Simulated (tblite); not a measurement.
Compound: C₇H₁₂N (doublet state).
InChI=1S/C7H12N/c1-7-3-2-6(7)4-8-5-7/h6H,2-5H2,1H3/t6-,7+/m1/s1

Method: GFN2-xTB as coded in tblite; computed harmonic values from a numerical Hessian at the method's own geometry, unscaled. Against measured fundamentals such values can be off by several per cent, at times by over 20. Open shells enter through the occupations alone, without spin polarisation, and single modes of such species can be off by tens of per cent.

Harmonic wavenumbers (cm⁻¹): 32.6, 118.5, 213.0, 256.7, 336.8, 367.8, 403.7, 601.3, 631.5, 726.0, 792.3, 815.1, 851.7, 882.9, 903.1, 961.6, 974.3, 999.7, 1010.8, 1045.7, 1050.7, 1078.9, 1094.2, 1125.0, 1153.2, 1176.8, 1188.8, 1197.5, 1220.8, 1236.0, 1249.3, 1253.1, 1273.0, 1285.3, 1311.8, 1408.0, 1428.9, 1429.7, 1470.5, 1485.2, 1496.8, 1503.2, 2819.1, 2823.2, 2885.7, 2893.0, 2986.1, 2992.1, 3006.9, 3010.0, 3014.4, 3018.0, 3020.2, 3028.9.

A = 2828, B = 2322, C = 1756 MHz; mass 110.097 u (most abundant isotopes); point group C1, symmetry number 1; spin multiplicity 2.

Zero-point energy?

Half the sum of the wavenumbers: 38270 cm⁻¹ = 109.42 kcal/mol.

Entropy at 400 K, 1 bar (ideal gas, RRHO, classical rotation)?

Translation 41.49, rotation 28.60, vibration 27.53, spin (R ln 2) 1.38: S = 99.0 cal/(mol K).

And Cp and H(400 K) − H(0)?

Cp = 43.08 cal/(mol K), of which vibrations give 35.13 (their classical limit is 54 R = 107.3); H(400 K) − H(0) = 9.21 kcal/mol without the zero-point energy, 6.03 from vibrations.

How do the functions run with temperature in this model?

| T (K) | S (cal/(mol K)) | Cp (cal/(mol K)) | H − H(0) (kcal/mol) | G − H(0) (kcal/mol) | ln q(vib) |
| --- | --- | --- | --- | --- | --- |
| 100 | 65.9 | 14.1 | 1.09 | -5.50 | 1.27 |
| 200 | 77.8 | 21.3 | 2.84 | -12.72 | 2.81 |
| 300 | 88.3 | 31.6 | 5.47 | -21.02 | 4.45 |
| 500 | 109.7 | 53.3 | 14.04 | -40.83 | 8.23 |
| 800 | 139.9 | 74.7 | 33.55 | -78.38 | 14.56 |
| 1000 | 157.6 | 83.9 | 49.47 | -108.16 | 18.80 |

q(vib) and H(0) count from the zero-point level.

Blend soft modes into free rotors: weight 1/[1 + (100 cm⁻¹/ν̃)⁴] for the oscillator and the rest for a rotor with moment μB/(μ + B), μ = h/(8π²ν), B = 10⁻⁴⁴ kg m². What vibrational entropy results?

25.32 cal/(mol K) in place of 27.53, which changes −T·S at 400 K by +0.88 kcal/mol.

Hindered rotation and anharmonicity are outside this model. The structure is chiral; the term R ln 2 for an equal mix with its mirror image is left out.

The GFN2-xTB harmonic vibrations run behind this (20 atoms in its input) needed 0.7 s of wall time on one thread of AMD EPYC 7B13, with a peak memory of 0.18 GiB. The host was shared with other jobs, which can slow a run.
